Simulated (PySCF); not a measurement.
A side-by-side comparison of computed properties.

First species: C₇H₁₀OSi.
Geometry (GFN2-xTB, Å), atoms numbered from 1 in this order:
```xyz
19
C7H10OSi angstrom
C      1.6573    2.0128   -1.2633
C      1.5590    0.8088   -0.6866
C      0.3180    0.2713   -0.2719
C     -0.7427   -0.1904    0.0821
Si    -2.3661   -0.8954    0.6191
C     -3.7247    0.3666    0.2215
C      2.7943   -0.0094   -0.4685
C      2.5704   -1.3448    0.1867
O      3.8844    0.3899   -0.8013
H      0.7977    2.6360   -1.4421
H      2.6242    2.3808   -1.5647
H     -2.2880   -1.1496    2.0632
H     -2.5811   -2.1433   -0.1242
H     -4.7030   -0.0101    0.5080
H     -3.7557    0.5909   -0.8414
H     -3.5640    1.3023    0.7505
H      1.8946   -1.9415   -0.4232
H      2.0981   -1.2010    1.1567
H      3.5174   -1.8644    0.3074
```

Second species: C3H11PSSi2.
SMILES: `CS/C([SiH3])=C\[SiH2]P`

Levels: PBE0/pcSseg-1 for dipole moment, HOMO energy, LUMO energy and HOMO–LUMO gap; GFN2-xTB for rotational constant A and rotational constant C. Geometries: GFN2-xTB. Each species is one conformer at its optimised geometry, gas phase, non-relativistic unless stated. Electronic properties by PySCF.

The conformers computed, where there is a choice (atom-mapped SMILES and torsion angles):
- `[CH2:1]=[C:2]([C:3]#[C:4][SiH2:5][CH3:6])[C:7]([CH3:8])=[O:9]`: C1–C2–C7–C8 180°
- `[CH3:1][S:2]/[C:3]([SiH3:4])=[CH:5]\[SiH2:6][PH2:7]`: C1–S2–C3–Si4 -29°, C3–C5–Si6–P7 179°, H–P7–Si6–C5 77°, H–P7–Si6–C5 170°

```
             property   column X   column Y
        dipole moment     2.86 D     2.66 D
          HOMO energy   -7.37 eV   -6.51 eV
          LUMO energy   -2.08 eV   -0.99 eV
        HOMO–LUMO gap    5.29 eV    5.52 eV
rotational constant A  3.225 GHz  2.158 GHz
rotational constant C  0.472 GHz  0.442 GHz
```

Which column belongs to which species?

Column X is the first species and column Y the second. The first has 19 atoms and 74 electrons, the second 18 and 88.

How does each property change from the first species to the second?

dipole moment -0.20 D; HOMO energy +0.86 eV; LUMO energy +1.09 eV; HOMO–LUMO gap +0.23 eV; rotational constant A -1.067 GHz; rotational constant C -0.030 GHz.

On the first: The dipole equals about 9.6 × 10⁻³⁰ C·m (1 D = 3.33564 × 10⁻³⁰ C·m).

On the second: The dipole equals about 8.9 × 10⁻³⁰ C·m (1 D = 3.33564 × 10⁻³⁰ C·m). A dipole of 2.66 D is allowed in C1, and pure rotational transitions are dipole-allowed.

Of two timed runs behind this (PBE0/pcSseg-1 NMR shielding; inputs of 18 to 19 atoms), the shorter took 33 s of wall time and the longer 43 s, on one thread of Arm Neoverse V2 or Intel Xeon Platinum 8488C. The hosts were shared with other jobs.
